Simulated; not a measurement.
Correlation energies from several functionals, in hartree. Species: Ag+ [Kr] 4d10; Cr+ [Ar] 3d5. Method: non-relativistic Kohn-Sham, PBE, spin-polarised, spherical densities, point nucleus; computed with a radial shooting solver on a logarithmic mesh with Libxc functionals. Every spin shell is full or empty, so the densities are truly spherical. Functionals are evaluated on that one density, not self-consistently.

| functional | Ag+ | Cr+ |
|---|---|---|
| PW92 | -4.4112 | -1.9208 |
| VWN5 | -4.4307 | -1.9306 |
| PZ | -4.4089 | -1.9105 |
| Wigner | -2.4688 | -1.1104 |
| Chachiyo | -4.3520 | -1.8838 |
| PBE | -2.4568 | -0.97730 |
| PBEsol | -2.7794 | -1.1263 |
| LYP | -2.3445 | -1.0069 |
| revTPSS | -2.4879 | -0.99751 |
| SCAN | -2.4497 | -0.97943 |
| r2SCAN | -2.4629 | -0.98609 |
| B95 | -2.9810 | -1.1502 |

Of two timed runs behind this, the shorter took 0.24 s of wall time and the longer 0.31 s, on one thread (processor not recorded).
